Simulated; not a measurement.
Ds I, 110 electrons, occupied as [Rn] 5f14 6d8 7s1 7p1 (a chosen configuration; the ground configuration is not known). All-electron calculation, scalar-relativistic Kohn-Sham, PW91, spin-polarised, spherical densities, point nucleus; open shells are filled with parallel spins first (spin-orbit coupling, left out, can overturn this in heavy ions). Program: a radial shooting solver on a logarithmic mesh with Libxc functionals.

Local quantities along the radius. ELF = 1/(1 + alpha^2) is the electron localisation function; alpha = (tau - tau_W)/tau_unif compares the Pauli kinetic energy density with that of the uniform gas (summed over spins). tau is taken from the large components.

r (bohr),ELF,alpha
0.001226,1.000,0.02091
0.00145,0.999,0.02473
0.001702,0.999,0.02946
0.002013,0.999,0.03606
0.002362,0.998,0.04461
0.002794,0.997,0.05716
0.003279,0.995,0.07430
0.003879,0.990,0.1009
0.004552,0.981,0.1395
0.005385,0.960,0.2029
0.006319,0.918,0.2990
0.007475,0.826,0.4596
0.008772,0.677,0.6913
0.01038,0.494,1.013
0.01218,0.369,1.306
0.0144,0.332,1.417
0.01704,0.393,1.243
0.02,0.522,0.9574
0.02365,0.663,0.7123
0.02776,0.742,0.5893
0.03284,0.748,0.5801
0.03853,0.669,0.7037
0.04558,0.498,1.004
0.05349,0.364,1.323
0.06328,0.376,1.287
0.07426,0.525,0.9514
0.08784,0.670,0.7016
0.1031,0.686,0.6773
0.1219,0.542,0.9185
0.1431,0.360,1.333
0.1693,0.381,1.275
0.1986,0.579,0.8526
0.235,0.702,0.6523
0.2758,0.649,0.7350
0.3262,0.416,1.186
0.3828,0.292,1.557
0.4528,0.473,1.055
0.5357,0.641,0.7480
0.6286,0.619,0.7847
0.7436,0.511,0.9782
0.8727,0.446,1.115
1.032,0.473,1.056
1.211,0.526,0.9491
1.433,0.529,0.9434
1.682,0.483,1.034
1.989,0.429,1.153
2.334,0.391,1.249
2.762,0.349,1.365
3.241,0.295,1.547
3.834,0.231,1.826
4.499,0.183,2.111
5.322,0.153,2.357
6.245,0.125,2.642
7.387,0.083,3.322
8.669,0.041,4.822
10.26,0.013,8.600
12.03,0.003,19.51
14.24,0.000,61.14

On this mesh the ELF has minima near r = 0.014, 0.053, 0.14, 0.38, 0.87 bohr, which separate the shells, and maxima near 0.033 (0.75), 0.10 (0.69), 0.23 (0.70), 0.54 (0.64), 1.4 (0.53).

Time and hardware: the run behind this needed 0.75 s of wall time on one thread of Intel Xeon Platinum 8259CL. The host was shared with other jobs, which can slow a run.
